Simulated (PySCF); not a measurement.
Cl₃GaH₃N, charge +1, multiplicity 2. Atoms are numbered in the order given.

```xyz
8

Ga     0.2630    -0.1065     0.0000
Cl     2.1678     0.7587     0.0000
Cl    -1.4405     0.3738     1.3715
Cl    -1.4405     0.3738    -1.3715
N      0.3899    -2.1162     0.0000
H     -0.0622    -2.5312    -0.8231
H     -0.0622    -2.5312     0.8231
H      1.3679    -2.4289     0.0000
```
Charge +1, spin multiplicity 2.

Coordinates come from a PBE0-D3(BJ)/def2-SVP optimisation. The multiplicity is an assumed one; no other spin state was optimised. The isomer is the one that the SMILES or the coordinates give; other isomers of the formula were not compared.

All values below come from M06-2X/def2-TZVP run with PySCF.

Isolated molecule, no solvent.

Problem. Estimate the frontier levels, dipole moment and polarisability. (Estimate from the structure and the level; the computed values follow.)

Solution. 
* **α spin, highest occupied and lowest empty level**: -15.14 and -5.06 eV
* **β spin, highest occupied and lowest empty level**: -15.11 and -10.09 eV
* **dipole moment about the centre of nuclear charge**: 6.73 D
* **mean static polarisability**: 74.4 bohr³ (11.03 Å³)
* **polarisability, principal values**: 58.0, 74.7, 90.6 bohr³
* **⟨S²⟩**: 0.756 (pure state 0.75)
